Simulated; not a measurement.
The numbers below are computed, except where a source is named.
Ca XX, configuration 2p1 (not the ground configuration). Level of theory: Dirac Kohn-Sham, PBE, spin-unpolarised, spherical densities, point nucleus; open shells fill j = l - 1/2 first (a radial shooting solver on a logarithmic mesh with Libxc functionals).

Spin-orbit splittings of the eigenvalues, e(l+1/2) - e(l-1/2), with zeta = 2 splitting/(2l+1) and mean radii in bohr:

shell  occ.  splitting (eV)  zeta (eV)  <r> j=l-1/2  <r> j=l+1/2
2p        1           7.235      4.824       0.2487       0.2505
3p        0           2.100      1.400       0.6283       0.6309

Cost: the calculation behind this took 0.02 s on one thread (processor not recorded).
